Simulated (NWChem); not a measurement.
```
          SMILES        formula  geometry optimised at
-  -------------  -------------  ---------------------
A         F[SiH]  SiHF, singlet    PBE-D3(BJ)/def2-SVP
B  F[Si]1(F)OCO1      CH2F2O2Si          PBE0/def2-SVP
C              I             HI          PBE0/def2-SVP
D        COB(I)I        CH3BI2O          PBE0/def2-SVP
```

Problem. Rank by dipole moment, lowest first, as NWChem gives it at r2SCAN/def2-SVP; def2 core potentials past Kr. Flexible species stand in one conformer each, which need not be the lowest.

Solution. C (0.69 D), A (0.97 D), B (1.40 D), D (2.77 D)
